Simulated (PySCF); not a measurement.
A species of formula C5H8OSi has this rotational fingerprint, computed with PySCF 2.14.0, PBE0-D3(BJ)/def2-SVP geometry optimisation, gas phase:

| Item | Value |
| --- | --- |
| Rotational constants | A = 11780, B = 663.3, C = 635.2 MHz |
| Dipole components | \|μa\| = 0.02 D, \|μb\| = 0.48 D, \|μc\| = 0.03 D |
| Inertial defect | -9.19 u·Å² |
| κ | -0.99 |

Problem. Which candidate fits, each taken in the one conformer that was computed?
A. `[CH3:1][O:2][C:3]1=[CH:4][CH:5]=[CH:6][SiH2:7]1` with C1–O2–C3–C4 0°
B. `[CH3:1][C:2]#[C:3]/[CH:4]=[CH:5]/[O:6][SiH3:7]` with C4–C5–O6–Si7 -1°
C. `[CH:1]#[C:2][C:3](=[CH2:4])[CH2:5][O:6][SiH3:7]` with C2–C3–C5–O6 180°, C3–C5–O6–Si7 173°

Solution. B. It is CC#C/C=C/O[SiH3], a near-prolate asymmetric top. The candidates at the same level (rigid rotor, commonest isotopes):

```json
{"SMILES": "C#CC(=C)CO[SiH3]", "A (MHz)": "6229", "B (MHz)": "936.6", "C (MHz)": "826.9", "μa (D)": "0.26", "μb (D)": "0.81", "μc (D)": "0.06", "Δ (u·Å²)": "-9.55", "point group": "near Cs", "rotor": "near-prolate asymmetric top"}
{"SMILES": "COC1=CC=C[SiH2]1", "A (MHz)": "4468", "B (MHz)": "1645", "C (MHz)": "1229", "μa (D)": "1.27", "μb (D)": "1.15", "μc (D)": "0.00", "Δ (u·Å²)": "-9.18", "point group": "Cs", "rotor": "asymmetric top"}
{"SMILES": "CC#C/C=C/O[SiH3]", "A (MHz)": "11780", "B (MHz)": "663.3", "C (MHz)": "635.2", "μa (D)": "0.02", "μb (D)": "0.48", "μc (D)": "0.03", "Δ (u·Å²)": "-9.19", "point group": "–", "rotor": "near-prolate asymmetric top"}
```

`C#CC(=C)CO[SiH3]` has A 47 % too low; `COC1=CC=C[SiH2]1` has B 148 % too high. No structure here is proved a minimum.

Time and hardware: 3 timed runs behind this (PBE0-D3(BJ)/def2-SVP geometry optimisation; inputs of 15 atoms) took 2.9 to 3 min of wall time each, on one thread of Intel Xeon at 2.5 GHz. The hosts were shared, so the times are rough.
